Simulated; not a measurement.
At LX, 26 electrons, occupied as [Ar] 3d7 6p1 (not the ground configuration). Method: Dirac Kohn-Sham, PBE, spin-unpolarised, spherical densities, point nucleus; open shells are shared between the two j in proportion to 2j + 1; computed with a radial shooting solver on a logarithmic mesh with Libxc functionals. Some entries of the table are withheld. Estimate them.

orbital,occ.,eigenvalue (hartree),<r^2> (bohr^2)
1s1/2,2,-3664.888,0.0003247
2s1/2,2,-779.6444,0.004809
2p1/2,2,(1),0.003363
2p3/2,4,(2),0.004516
3s1/2,2,-285.9962,0.02933
3p1/2,2,-276.0641,0.02633
3p3/2,4,-252.5084,0.03161
3d3/2,2.8,(3),(4)
3d5/2,4.2,(5),(6)
6p1/2,0.333333,(7),0.6523
6p3/2,0.666667,(8),0.7062

Answer. 
(1) 2p1/2 eigenvalue (hartree): -756.0835
(2) 2p3/2 eigenvalue (hartree): -659.7017
(3) 3d3/2 eigenvalue (hartree): -237.5772
(4) 3d3/2 <r^2> (bohr^2): 0.02347
(5) 3d5/2 eigenvalue (hartree): -232.4534
(6) 3d5/2 <r^2> (bohr^2): 0.02486
(7) 6p1/2 eigenvalue (hartree): -57.40636
(8) 6p3/2 eigenvalue (hartree): -55.14590

The run behind this took 0.1 s of wall time on one thread of Intel Xeon Platinum 8375C. The host was shared, so the time is rough.
